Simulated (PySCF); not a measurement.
CH3Si, SMILES C[Si] (connectivity only; charge and spin as stated), charge +1, multiplicity 1. Heavy atoms are numbered as in [CH3:1][Si:2]. Hydrogens are named by the atom that carries them.

Geometry: r2SCAN-D4/def2-TZVP. The spin state was assumed, not searched. The isomer is the one that the SMILES or the coordinates give; other isomers of the formula were not compared.

All values below come from M06-2X/def2-TZVPD (PySCF).

Mulliken values depend strongly on the basis, most of all with diffuse functions as here. ESP charges are fitted to the potential on shells at 1.4 to 2.0 van der Waals radii. Atomic charges (e), one atom of each kind:

| atom | IAO | meta-Löwdin | ESP fit | Mulliken |
|---|---|---|---|---|
| C1 (CH3) | -0.82 | -0.65 | -0.12 | -0.91 |
| Si2 | 1.13 | 1.05 | 0.75 | 0.86 |
| H on C1 | 0.23 | 0.20 | 0.12 | 0.35 |
